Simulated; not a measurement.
Reactions of C2H3FSi, SMILES `C#C[SiH2]F`.

Isolated molecules relaxed with PBE0-D4/def2-TZVP; ΔE leaves out vibrations. CCSD(T)/CBS is the MP2 limit (def2-TZVPP, def2-QZVPP) plus CCSD(T) − MP2 in def2-TZVPP, frozen cores. This one scheme is used for every species, atoms too. Functionals use def2-TZVPP. Open shells (•) are unrestricted, without spin–orbit coupling. Spin–orbit coupling would lower the free atoms: a little for F. For Se outer-core shells are correlated without core-valence functions, so the limit isn't a true one: a few kJ/mol of doubt a bond, and 10 to 20 or more in all where bonds break to atoms. Scalar relativity is left out up to krypton. One conformer a species, not always the lowest.

```json
{"reaction": "`C#C[SiH2]F` + `BCSCF` → `C#C[SiH](F)CF` + `BCS`", "CCSD(T)/CBS(def2) (kJ/mol)": "-9"}
{"reaction": "`C#C[SiH2]F` + `FB[SeH]` → `C#C[Se]BF` + `F[SiH3]`", "CCSD(T)/CBS(def2) (kJ/mol)": "85"}
{"reaction": "`C#C[SiH2]F` → H• + `C#C[SiH]F`•", "CCSD(T)/CBS(def2) (kJ/mol)": "?"}
{"reaction": "`C#C[SiH2]F` + `[SiH3]S` → `C#C[SiH2]S[SiH3]` + H–F", "CCSD(T)/CBS(def2) (kJ/mol)": "64"}
{"reaction": "`C#C[SiH2]F` → `FC1=C[SiH2]1`", "CCSD(T)/CBS(def2) (kJ/mol)": "?"}
{"reaction": "`C#C[SiH2]F` → F• + `C#C[SiH2]`•", "CCSD(T)/CBS(def2) (kJ/mol)": "652"}
{"reaction": "`C#C[SiH2]F` + `NCF` → `FCN[SiH2]F` + `C#C`", "CCSD(T)/CBS(def2) (kJ/mol)": "-24"}
{"reaction": "`C#C[SiH2]F` + `N[SiH](O)O` → `O[SiH](O)N[SiH2]F` + `C#C`", "CCSD(T)/CBS(def2) (kJ/mol)": "?"}
{"reaction": "`C#C[SiH2]F` + NH₃ → `C#C[SiH2]N` + H–F", "CCSD(T)/CBS(def2) (kJ/mol)": "81"}
{"reaction": "`C#C[SiH2]F` + H₂S → `C#C[SiH2]S` + H–F", "CCSD(T)/CBS(def2) (kJ/mol)": "76"}
```

Fill in the missing values. (Best estimate.)

The calculation gave: `C#C[SiH2]F` → H• + `C#C[SiH]F`•: +419.2 kJ/mol; `C#C[SiH2]F` → `FC1=C[SiH2]1`: +254.1 kJ/mol; `C#C[SiH2]F` + `N[SiH](O)O` → `O[SiH](O)N[SiH2]F` + `C#C`: -40.3 kJ/mol.

Largest T1 diagnostic: 0.030, for `C#C[SiH2]`•, so its coupled-cluster energy is less sure.

Wall-clock times of runs on species here (2 to 12 atoms): PBE0-D4/def2-TZVPP single point (22 runs), 0.15 to 14 s each on 2 to 4 threads, plus one NVIDIA H100 GPU for one of the runs; PBE0-D4/def2-TZVP vibrational analysis (18 runs), 1.2 s to 4.4 min each on 2 to 4 threads. They ran on various AMD EPYC, Arm Neoverse and Intel Xeon processors (where recorded). Some hosts and some GPUs were shared, and the program was a development build.
